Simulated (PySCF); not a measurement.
Several structures and their simulated spectra, in scrambled order.

A. SMILES C=P1(n2cccc2)CCC1
B. `COC(=O)[SiH](O)O`
C. SMILES Cl[SiH2]C1=CCOC1=O

Spectrum 1. $^{1}$H NMR (500 MHz, computed): δ 4.94 (s, 1H), 3.92 (s, 3H), 2.41 (br s, 2H). $^{13}$C{$^{1}$H} NMR (computed): δ 188.9 (C), 51.4 (CH3).

Spectrum 2. $^{1}$H NMR (500 MHz, computed): δ 7.29 (m, 2H), 6.62 (m, 2H), 2.84 (m, 2H), 2.65 (m, 2H), 1.75 (m, 1H), 1.56 (m, 1H), 1.10 (m, 2H). $^{13}$C{$^{1}$H} NMR (computed): δ 127.3 (CH), 118.2 (CH), 47.2 (CH2), 29.2 (CH2), 13.4 (CH2).

Spectrum 3. $^{1}$H NMR (500 MHz, computed): δ 7.93 (t, 1H), 5.49 (s, 2H), 5.07 (m, 2H). $^{13}$C{$^{1}$H} NMR (computed): δ 178.5 (C), 172.4 (CH), 139.6 (C), 77.0 (CH2).

Isolated molecule, no relativistic terms, averaged over atoms made equivalent by symmetry, fast rotation or ring inversion, one computed conformer. Geometry from GFN2-xTB; shieldings: GIAO PBE0/pcSseg-1; PySCF 2.14.0 with density-fitted response routines.

References, each an isolated molecule treated in the same way: $^{1}$H (σ = 31.72 ppm) and $^{13}$C (σ = 186.93 ppm) vs TMS. Splittings of carbon signals by F and P are missing where no couplings were computed. Where no couplings were computed, multiplicities follow the n + 1 count of equivalent neighbours, and m marks all less simple cases (inequivalent or close neighbours, rings, F or P nearby). Shifts are as computed. Against solution values, carbons near 30 ppm lie about +3 ppm off and those near 130 ppm about +5 ppm. Of 1211 compounds with measured shifts, 218 miss one by over three times the rms of a fit or turn the order of signals round; such compounds aren't used in these exercises. OH and NH positions are gas-phase values without hydrogen bonding to other molecules.

**Question.** Which spectrum belongs to which compound?

**Answer.** 1–B, 2–A, 3–C.

- Spectrum 1 (B): 2 $^{13}$C signals; δC 51.4 is a methyl carbon bonded to O; δH 3.92 is the hydrogen on a methyl carbon bonded to O.
- Spectrum 2 (A): 5 $^{13}$C signals; δC 13.4 is an sp3 CH2 in a ring; δH 7.29 is the hydrogen on an aromatic CH next to a ring nitrogen.
- Spectrum 3 (C): 4 $^{13}$C signals; δC 178.5 is an ester carbonyl carbon; δC 172.4 is a β carbon of a C=C–C=O unit.

Time and hardware: 3 timed runs behind this (PBE0/pcSseg-1 NMR shielding; inputs of 13 to 22 atoms) needed 19 s to 2.4 min of wall time each, on one thread of Arm Neoverse V1 or Arm Neoverse V2 (where recorded). Some hosts were shared, so the times are rough.
